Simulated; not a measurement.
Someone proposes this structure and relaxes it. InBr2, multiplicity 2.

```xyz
3

In     0.8364     0.4544     0.2780
Br    -0.7707     1.3985    -1.5607
Br    -0.0656    -1.8529     1.2827
```
Charge 0, spin multiplicity 2.

Problem. Does this structure survive relaxation with PBE0/def2-TZVP with def2 ECPs, unrestricted, and what comes out?

Solution. After 4 energy evaluations the energy has fallen by 17.50 kJ/mol and the intended bonds are there, in a shape that is bent, 121°. The end point (C2v): minimum.

Final geometry:
```xyz
3

In     0.6950     0.3640     0.2407
Br    -0.7037     1.4364    -1.5395
Br     0.0088    -1.8004     1.2988
```

No other multiplicity that converged ends lower. At the end point <S²> = 0.75. Spin–orbit coupling is left out, which matters for heavy atoms. Bonds are judged by distance (1.2 times the sum of covalent radii, 1.32 for bridging hydrogen, 1.5 where pieces are held stiffly; atoms across a flat four-ring of two O, N, S or halogen bridges, and doubly bridged s-block atoms, are not joined).
